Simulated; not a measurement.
Cartesian coordinates (Å):
```xyz
8

O     -0.3634     0.2433     1.6694
S     -0.0813     0.0704     0.1917
O      0.1040     1.4224    -0.3647
O      1.1290    -0.8011     0.2091
O     -1.1210    -0.6042    -0.6093
H     -0.1946     1.7050    -1.2720
H      2.0064    -0.5115     0.5874
H     -1.4683    -1.5161    -0.4098
```
Charge +2, spin multiplicity 2.

All values below come from frozen-core CCSD(T)/cc-pVTZ // PBE0-D3(BJ)/def2-TZVP.

```json
{
  "HF energy": "-697.92457 Ha",
  "MP2 correlation energy": "-1.06290 Ha"
}
```

**Question.** Estimate the CCSD correlation energy, the (T) correction, the total energy and the T1 diagnostic.

**Answer.** 
```json
{
  "CCSD correlation energy": "-1.08080 Ha",
  "(T) correction": "-0.04396 Ha",
  "CCSD(T) total energy": "-699.04934 Ha",
  "T1 diagnostic": "0.022"
}
```
